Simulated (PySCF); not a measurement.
Positional isomers: norbornane formyl+boryl. All species are isolated molecules in the gas phase. One relaxed conformer stands for each flexible species; it need not be the lowest. Strings in code marks are SMILES. All members: neutral, multiplicity 1. Level: B3LYP-D3(BJ)/def2-TZVP // PBE0-D4/def2-SVP (PySCF). B3LYP has the VWN-RPA correlation part, as in Gaussian. Delta-SCF ions had no search for a lower state.  The removal energy is E(N − 1 electrons) − E(N electrons) at the parent's geometry; ε(HOMO) is measured against the vacuum level.

```
species                                                                              −ε(HOMO) (eV)  vertical ionisation energy (Delta-SCF) (eV)
-----------------------------------------------------------------------------------  -------------  -------------------------------------------
`B[C@]1(C=O)[C@H]2CC[C@@H]1CC2` (H–B–C–C torsion -32°, C–C–C–O torsion 22°)                   7.02                                         9.24
`B[C@@H]1[C@H]2CC[C@]1(C=O)CC2` (H–B–C–C torsion -35°, C–C–C–O torsion 115°)                  7.05                                     withheld
`B[C@@H]1[C@@H]2CC[C@H]1[C@@H](C=O)C2` (H–B–C–C torsion 147°, C–C–C–O torsion 115°)           7.11                                         9.34
`B[C@@H]1C[C@H]2C[C@@H]1[C@H](C=O)C2` (H–B–C–C torsion 153°, C–C–C–O torsion -109°)           7.15                                         9.32
`B[C@@H]1C[C@H]2C[C@@H]1C[C@@H]2C=O` (H–B–C–C torsion -28°, C–C–C–O torsion 109°)             7.17                                         9.38
`B[C@@]12CC[C@@H](C1)[C@@H](C=O)C2` (H–B–C–C torsion -154°, C–C–C–O torsion 112°)             7.22                                         9.36
`B[C@@H]1C[C@H]2CC[C@@H]1[C@H]2C=O` (H–B–C–C torsion -31°, C–C–C–O torsion 109°)              7.46                                         9.56
```

Question: Fit vertical ionisation energy (Delta-SCF) = a + b·x to the 6 complete rows by least squares, with x = −ε(HOMO) in eV. Give a, b and the rms residual, and predict the withheld value.

Answer: Means of the 6 rows: x̄ = 7.1883, ȳ = 9.3667 eV. Σ(x − x̄)² = 0.11108 and Σ(x − x̄)(y − ȳ) = 0.077267, so b = 0.696 and a = ȳ − b·x̄ = 4.364 eV. The rms residual is 0.022 eV. At x = 7.05 the line gives 9.27 eV. The run for `B[C@@H]1[C@H]2CC[C@]1(C=O)CC2` (H–B–C–C torsion -35°, C–C–C–O torsion 115°) gave 9.30 eV, so the line is off by 0.03 eV, within twice the rms residual.

Codes: PySCF.
